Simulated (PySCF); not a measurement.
Input of a response calculation (the driver script's job line, then coordinates in Å):

```
{"job": {"kind": "uv", "xc": "PBE0", "basis": "def2-SVPD", "nstates": 8, "ntriplets": 3}, "charge": 0, "multiplicity": 1}
C      2.783694    -0.115028     0.206312
C      1.350086    -0.277473    -0.208855
O      1.005745    -1.055138    -1.069195
Si     0.064945     0.824078     0.715204
C     -1.646127     0.490658    -0.057114
C     -2.117849    -0.945017     0.035671
Br    -2.905509     1.675742     0.913976
H      2.875468    -0.389638     1.255079
H      3.066315     0.930987     0.113493
H      3.442804    -0.736292    -0.395835
H      0.415721     2.235106     0.542778
H      0.044031     0.452849     2.131981
H     -1.704340     0.839233    -1.088956
H     -2.134105    -1.285498     1.069886
H     -1.430233    -1.573615    -0.528464
H     -3.118245    -1.062011    -0.379887
```

Output (SCF cycles cut):

```
converged SCF energy = -3095.4619211739

Static polarisability (au): isotropic 101.512, principal 78.911 98.978 126.647

Singlet excitations
state   eV       nm        f      main configurations
  1   3.5016    354.1   0.00057   H->L 0.94
  2   5.4090    229.2   0.02747   H->L+1 0.87, H-1->L+1 0.10
  3   5.4993    225.5   0.00083   H-1->L 0.92
  4   5.7855    214.3   0.00375   H-2->L 0.99
  5   5.9421    208.7   0.00071   H-2->L+1 0.71, H-1->L+1 0.21
  6   5.9653    207.8   0.00082   H-1->L+1 0.60, H-2->L+1 0.25
  7   6.3160    196.3   0.03554   H->L+2 0.82
  8   6.3449    195.4   0.00305   H->L+3 0.89

Triplet excitations (Tamm-Dancoff, eV): 2.8093 4.9328 5.2898
```

Theory: TDDFT PBE0/def2-SVPD, vertical, gas phase, core orbitals frozen in the response (PySCF 2.14.0, density-fitted response routines). Isolated species at its GFN2-xTB geometry (one conformer only). Relativistic effects, spin–orbit coupling among them, are left out although an element past zinc is present.

Q: Give the energy of state 2 in hartree, cm⁻¹ and kJ/mol.

A: 0.19878 hartree, 43627 cm⁻¹, 521.9 kJ/mol.

Q: Give the mean polarisability in Å³.

A: 101.51 au × 0.148185 = 15.04 Å³.

Q: What share of the summed oscillator strength falls to the strongest level in this window?

A: State 7 at 196 nm: 0.0355 of 0.0727, or 49%.

Q: What is the gap between the lowest singlet and the lowest triplet?

A: 3.5016 − 2.8093 = 0.6923 eV (full response against Tamm–Dancoff).

Q: How many basis functions and electrons does this run hold?

A: 240 basis functions for 90 electrons in 45 doubly occupied orbitals.

Q: Which species is it?

A: `CC(=O)[SiH2][C@@H](C)Br` (C4H9BrOSi), point group C1.

H and L stand for HOMO and LUMO.

Conformer computed: `[CH3:1][C:2](=[O:3])[SiH2:4][C@@H:5]([CH3:6])[Br:7]`: C1–C2–Si4–C5 177°, C2–Si4–C5–C6 60°.

Run time: the TDDFT PBE0/def2-SVPD run behind this (16 atoms in its input) took 95 s of wall time on one thread of Arm Neoverse N1, with a peak memory of 1 GiB. The host was shared with other jobs, which can slow a run.
